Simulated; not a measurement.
The numbers below are computed, except where a source is named.
All-electron atom: the nobelium ion No17+ in [Xe] 4f14 5d10 5f7 (not the ground configuration).

Code: a radial shooting solver on a logarithmic mesh with Libxc functionals. Model: Dirac Kohn-Sham, PBE, spin-unpolarised, spherical densities, point nucleus; open shells are shared between the two j in proportion to 2j + 1.

Energy parts (eV):
total: -999154.03
kinetic: 1317921.30
electron-nucleus: -2637772.18
Hartree: 336212.24
exchange-correlation: -15515.39

Orbitals (lengths in bohr, moments of r in powers of bohr; <r^-3> diverges for s and p1/2):
orbital  occ.  eigenvalue (eV)   <1/r>  <r^-3>  small-component weight
1s1/2       2        -150356.2   151.4       -                1.64e-01
2s1/2       2        -29530.57   39.23       -                3.95e-02
2p1/2       2        -28554.79   38.99       -                3.96e-02
2p3/2       4        -22054.44   25.71   51760                3.18e-02
3s1/2       2        -7946.040   14.02       -                1.37e-02
3p1/2       2        -7507.267   13.88       -                1.37e-02
3p3/2       4        -5968.752   10.34   13450                1.14e-02
3d3/2       4        -5312.997   10.24    2419                1.13e-02
3d5/2       6        -5022.951   9.623    1739                1.07e-02
4s1/2       2        -2391.824   6.004       -                5.19e-03
4p1/2       2        -2189.248   5.876       -                5.08e-03
4p3/2       4        -1766.943   4.669    3767                4.20e-03
4d3/2       4        -1457.559   4.499   650.6                3.98e-03
4d5/2       6        -1383.593   4.279   453.3                3.78e-03
4f5/2       6        -976.2965   4.048   118.9                3.43e-03
4f7/2       8        -955.4476   3.966   109.6                3.35e-03
5s1/2       2        -812.8248   2.754       -                1.86e-03
5p1/2       2        -727.9625   2.641       -                1.76e-03
5p3/2       4        -613.3458   2.190    1027                1.44e-03
5d3/2       4        -489.6338   2.001   159.0                1.24e-03
5d5/2       6        -471.8319   1.920   110.0                1.18e-03
5f5/2       3        -326.3837   1.611   22.04                8.66e-04
5f7/2       4        -322.6071   1.585   20.28                8.46e-04
6s1/2       0        -361.5510   1.357       -                6.69e-04
6p1/2       0        -328.5572   1.283       -                6.16e-04
6p3/2       0        -294.6967   1.119   312.9                5.28e-04
6d3/2       0        -246.9329   1.010   47.87                4.51e-04
6d5/2       0        -241.5276  0.9828   33.83                4.37e-04
6f5/2       0        -186.3185  0.8463   7.525                3.51e-04
6f7/2       0        -185.0116  0.8390   7.016                3.47e-04

The highest occupied level is 5f7/2 at -322.61 eV. The configuration is held as typed, so some empty levels lie below it. Summed over all electrons, <r^2> = 17.18 bohr^2, which gives a Langevin (diamagnetic) susceptibility term of -13.6 x 10^-6 cm^3/mol.

Run time: the run behind this needed 0.28 s on one thread (processor not recorded).
